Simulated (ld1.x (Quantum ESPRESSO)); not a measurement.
What the settings do to the TM semilocal potential of radium (Ra)

Base potential:

radium, norm-conserving Troullier–Martins (semilocal form), made with ld1.x (Quantum ESPRESSO) 7.5 (PBE, scalar-relativistic). Core [Rn], reference 6d0 7s2 7p0. Waves: 7p (bound, empty): rc 4.20 bohr; 6d (bound, empty): rc 3.35 bohr; 7s (bound): rc 4.20 bohr. Local part: the s channel. Core correction: none.

Cutoffs, loose and tight: the cutoffs (Ry, on a coarse ladder) from which the occupation-weighted sum of valence levels, in a spherical-Bessel basis at the reference potential, stays within 10 and 1 mRy of its value at 400 Ry. They do not see the model core or the augmentation charge, which bear on the density cutoff. Test errors are all-electron minus pseudo excitation energies from the reference, over the configurations 6d0 7s1 7p0; 6d0 7s1.5 7p0; 6d0 7s1 7p1; 6d0 7s0 7p2; 6d1 7s0 7p0; 6d0.5 7s1.5 7p0; 6d1 7s1 7p0. A dash means not determined; rows that change the core or the reference have their own tests.

A semilocal file is local in each channel, so a ghost entry of none says nothing of the separable form that plane-wave codes build from it.

```tsv
change	outcome	cutoff, loose	cutoff, tight	bound ghosts	largest test error (meV)
base	generated	6 Ry	6 Ry	none	+187
wave 6d (bound): rc 3.35 bohr becomes 6d (bound): rc 2.08 bohr	generated	6 Ry	6 Ry	none	+186
wave 6d (bound): rc 3.35 bohr becomes 6d (bound): rc 2.58 bohr	generated	6 Ry	6 Ry	none	+187
wave 6d (bound): rc 3.35 bohr becomes 6d (bound): rc 2.84 bohr	generated	6 Ry	6 Ry	none	+187
wave 6d (bound): rc 3.35 bohr becomes 6d (bound): rc 3.16 bohr	generated	6 Ry	6 Ry	none	+187
wave 6d (bound): rc 3.35 bohr becomes 6d (bound): rc 3.38 bohr	generated	6 Ry	6 Ry	none	+187
wave 6d (bound): rc 3.35 bohr becomes 6d (bound): rc 3.70 bohr	generated	6 Ry	6 Ry	none	+188
wave 6d (bound): rc 3.35 bohr becomes 6d (bound): rc 4.14 bohr	generated	6 Ry	6 Ry	none	+188
wave 6d (bound): rc 3.35 bohr becomes 6d (bound): rc 4.42 bohr	generated	6 Ry	6 Ry	none	+186
wave 6d (bound): rc 3.35 bohr becomes 6d (bound): rc 4.80 bohr	generated	6 Ry	6 Ry	none	+186
wave 6d (bound): rc 3.35 bohr becomes 6d (bound): rc 5.06 bohr	generated	6 Ry	6 Ry	none	+186
```

Reading the sweep of the d radius (base included, trends over the rows without a ghost): The loose cutoff stays near 6 Ry. The median size of the test errors (rows with all tests solved) stays near 31.1 meV.

Cost: 11 timed runs behind this needed 1.7 s of wall time each, on one thread (processor not recorded).
